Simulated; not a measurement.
Kinetic energies: the exact non-interacting value of the Kohn-Sham orbitals and orbital-free approximations, as 100 (|E| - |E exact|)/|E exact|, negative where the magnitude is too small. Species: K4+ [Ne] 3s2 3p3; Hs2+ [Rn] 5f14 6d5 7s1; P3+ [Ne] 3s2; Gd3+ [Xe] 4f7. Calculated with a radial shooting solver on a logarithmic mesh with Libxc functionals: non-relativistic Kohn-Sham, LDA (Slater exchange, Perdew-Wang correlation), spin-polarised, spherical densities, point nucleus. Every spin shell is full or empty, so the densities are truly spherical. Functionals are evaluated on that one density, not self-consistently.

functional           K4+     Hs2+      P3+     Gd3+
exact (hartree)  592.051  37537.5  337.081  10811.0
Thomas-Fermi       -7.05    -4.18    -7.45    -4.99
von Weizsacker    -41.82   -68.03   -37.60   -61.73
Perdew 92          -0.58    -0.62    -0.50    -0.73
Pearson            -1.46    -0.75    -1.66    -0.93
LKT               +28.98   +14.22   +31.68   +17.35
PG1               +23.38   +11.05   +25.73   +13.56
DePristo-Kress     +0.04    -0.20    +0.04    -0.21
Ernzerhof          -0.01    -0.45    +0.16    -0.50

Timing: 4 timed runs behind this took 0.19 to 0.55 s of wall time each, on one thread (processor not recorded).
